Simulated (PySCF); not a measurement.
C₃H₈N₂Si: full NMR table

```
Formula                               : C3H8N2Si
SMILES                                : C=C/C=N\[SiH2]N
Point group of the computed structure : C1
Degrees of unsaturation               : 2
Carbon signals                        : 3
Proton signals                        : 6
```

Molfile (atoms numbered from 1):
```
C3H8N2Si
     RDKit          3D

 14 13  0  0  0  0  0  0  0  0999 V2000
   -2.9357   -0.2363   -0.2064 C   0  0  0  0  0  0  0  0  0  0  0  0
   -1.6660    0.0938    0.0029 C   0  0  0  0  0  0  0  0  0  0  0  0
   -0.7735   -0.7040    0.8283 C   0  0  0  0  0  0  0  0  0  0  0  0
    0.4328   -0.4688    1.0882 N   0  0  0  0  0  0  0  0  0  0  0  0
    1.6011    0.7335    0.6882 Si  0  0  0  0  0  4  0  0  0  0  0  0
    3.0390   -0.0183    0.0970 N   0  0  0  0  0  0  0  0  0  0  0  0
   -3.5918    0.3600   -0.8177 H   0  0  0  0  0  0  0  0  0  0  0  0
   -3.3650   -1.1232    0.2322 H   0  0  0  0  0  0  0  0  0  0  0  0
   -1.2336    0.9828   -0.4347 H   0  0  0  0  0  0  0  0  0  0  0  0
   -1.2219   -1.6026    1.2633 H   0  0  0  0  0  0  0  0  0  0  0  0
    1.9096    1.3349    1.9816 H   0  0  0  0  0  0  0  0  0  0  0  0
    1.2767    1.7203   -0.3485 H   0  0  0  0  0  0  0  0  0  0  0  0
    3.0217   -0.4100   -0.8313 H   0  0  0  0  0  0  0  0  0  0  0  0
    3.5057   -0.6627    0.7148 H   0  0  0  0  0  0  0  0  0  0  0  0
  1  2  2  0
  2  3  1  0
  3  4  2  0
  4  5  1  0
  5  6  1  0
  1  7  1  0
  1  8  1  0
  2  9  1  0
  3 10  1  0
  5 11  1  0
  5 12  1  0
  6 13  1  0
  6 14  1  0
M  END
```

Calculated, not measured (PySCF 2.14.0 with density-fitted response routines): GIAO PBE0/pcSseg-1 shieldings, structure optimised with GFN2-xTB. Non-relativistic Hamiltonian, isolated molecule, a single conformation, one averaged value for each set of equivalent atoms.

Scale: TMS for ¹H, ¹³C, ²⁹Si; NH3 for ¹⁵N (reference shieldings calculated alike).

| carbon | δC, type | δH (multiplicity) | HMBC from (2–3 bonds) | span of the C tensor (ppm) |
| --- | --- | --- | --- | --- |
| C1 | 136.9, CH2 | H7 6.22 (m); H8 5.94 (m) | H10, H9 | 237 |
| C2 | 142.9, CH | 6.46 (m) | H10, H7, H8 | 216 |
| C3 | 173.2, CH | 8.62 (d) | H9, H7, H8, H11/H12 | 181 |

Other nuclei:
| atoms | nucleus | environment | δ (ppm) | σ (ppm) |
| --- | --- | --- | --- | --- |
| H11/H12 | ¹H | hydrogen on a silicon bonded to 2 N | 5.20 | 26.51 |
| H13/H14 | ¹H | hydrogen on a nitrogen bonded to Si | 0.78 | 30.94 |
| Si5 | ²⁹Si | silicon bonded to 2 N, 2 H | -53.5 | 402.6 |
| N4 | ¹⁵N | imine nitrogen | 406.0 | -138.3 |
| N6 | ¹⁵N | nitrogen bonded to Si, 2 H | 22.4 | 245.4 |

- Carbon types of the structure: 2 × CH, 1 × CH2, leaving 4 H on heteroatoms.
- δC 173.2: C=N carbon.
- δC 142.9: alkene CH; an sp2 carbon of a C=C bond.
- δC 136.9: terminal =CH2 carbon; as expected for a trigonal carbon in a double bond.
- δH 8.62: hydrogen on a C=N carbon.
- δH 0.78: hydrogen on a nitrogen bonded to Si; labile proton, position sensitive to the medium.

OH and NH positions are those of a molecule without intermolecular hydrogen bonds; in solution they move with solvent, concentration and temperature, and exchange usually removes their couplings. Shifts are as computed. Against solution values, carbons near 30 ppm lie about +3 ppm off and those near 130 ppm about +5 ppm. Of 1309 compounds with measured shifts, 239 miss one by over three times the rms of a fit or turn the order of signals round; such compounds aren't used in these exercises. Experimental scales use liquid or dissolved standards, which lie at an offset from isolated NH3 (liquid NH3: subtract about 20 ppm). Unscaled 15N shifts of sp2 nitrogen come out 20 to 40 ppm too high even then. Multiplicities follow the n + 1 count of equivalent neighbours, as no J values were calculated; m marks all less simple cases, F and P coupling included.

Cost: the PBE0/pcSseg-1 NMR shielding run behind this (14 atoms in its input) needed 38 s on one thread of Arm Neoverse N1, with a peak memory of 0.7 GiB. The host was shared, so the time is rough.
